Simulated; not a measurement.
Reaction (substitution at a C–Si bond): `C[SiH2][Al]([CH3])[Cl]` + `O[Si](F)(Cl)Cl` → `CO[Si](F)(Cl)Cl` + `[CH3][Al]([SiH3])[Cl]`

Program: an electronic-structure code. Geometries: PBE0-D4/def2-TZVP. ΔE: electronic, gas phase. CCSD(T)/CBS adds triple-zeta CCSD(T) − MP2 to the extrapolated MP2 energy (def2 sets, frozen cores). DFT in def2-TZVPP. Each species was taken in one conformer, which may not be the lowest.

Task: Is it downhill or uphill in electronic energy at CCSD(T)/CBS, and by how much? (Estimate.)

Result: Computed: Uphill: ΔE = +0.91 eV.

Task: What do these levels give: PBE0, MP2/def2-TZVPP, CCSD/def2-TZVPP, CCSD(T)/def2-TZVPP, MP2/def2-QZVPP, MP2/CBS(def2)? (An estimate is asked.)

Result: Computed: PBE0 0.91, MP2/def2-TZVPP 0.95, CCSD/def2-TZVPP 0.87, CCSD(T)/def2-TZVPP 0.88, MP2/def2-QZVPP 0.97, MP2/CBS(def2) 0.99 eV.

Largest T1 diagnostic among the species: 0.011.

In def2-TZVPP, CCSD(T) changes the Hartree–Fock value by +0.13 eV (the triples alone add +0.01 eV) and MP2 changes it by +0.21 eV.

Wall times of runs on species here (6 to 13 atoms): PBE0-D4/def2-TZVPP single point (4 runs), 1.9 to 4 s each; PBE0-D4/def2-TZVP vibrational analysis (3 runs), 76 s to 1.9 min each. They ran on 2 to 4 threads of AMD EPYC 9R45 (where recorded). Some hosts were shared, and the program was a development build.
